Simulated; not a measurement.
The numbers below are computed, except where a source is named.
All-electron atom: Rg in [Hg] 5f14 6p5.75 6d10 7s1.25 (fractional occupations, a model configuration). Level of theory: Dirac Kohn-Sham, PBE, spin-unpolarised, spherical densities, finite nucleus; open shells fill j = l - 1/2 first; Fermi nuclear charge, rms radius 6.05 fm (estimated from 0.836 A^(1/3) + 0.57 fm) (a radial shooting solver on a logarithmic mesh with Libxc functionals). Some entries of the table are withheld. Estimate them.

orbital,occ.,eigenvalue (Ry),<1/r> (bohr^-1)
1s1/2,2,-13723.16,181.6
2s1/2,2,-2775.000,48.51
2p1/2,2,-2704.398,49.16
2p3/2,4,-1947.441,28.44
3s1/2,2,-740.9042,17.03
3p1/2,2,-705.9468,17.09
3p3/2,4,-523.4008,11.58
3d3/2,4,-468.0678,11.48
3d5/2,6,-436.5024,10.64
4s1/2,2,-209.9446,(1)
4p1/2,2,-192.7987,(2)
4p3/2,4,-141.0185,(3)
4d3/2,4,-114.1998,(4)
4d5/2,6,-105.7511,(5)
4f5/2,6,(6),(7)
4f7/2,8,(8),(9)
5s1/2,2,-53.49888,3.340
5p1/2,2,-45.86767,3.240
5p3/2,4,-31.18634,2.514
5d3/2,4,-20.03512,2.309
5d5/2,6,-17.94444,2.186
6s1/2,2,-9.22884,1.471
6p1/2,2,-6.53147,1.357
5f5/2,6,-4.88192,1.802
5f7/2,8,-4.45355,1.754
6p3/2,3.75,-3.58685,1.039
6d3/2,4,-0.63166,0.7494
7s1/2,1.25,-0.62978,0.5017
6d5/2,6,-0.42710,0.6814

Answer. 
(1) 4s1/2 <1/r> (bohr^-1): 7.246
(2) 4p1/2 <1/r> (bohr^-1): 7.176
(3) 4p3/2 <1/r> (bohr^-1): 5.303
(4) 4d3/2 <1/r> (bohr^-1): 5.135
(5) 4d5/2 <1/r> (bohr^-1): 4.837
(6) 4f5/2 eigenvalue (Ry): -70.53365
(7) 4f5/2 <1/r> (bohr^-1): 4.622
(8) 4f7/2 eigenvalue (Ry): -68.05882
(9) 4f7/2 <1/r> (bohr^-1): 4.511

Run time: the run behind this needed 0.23 s of wall time on one thread (processor not recorded).
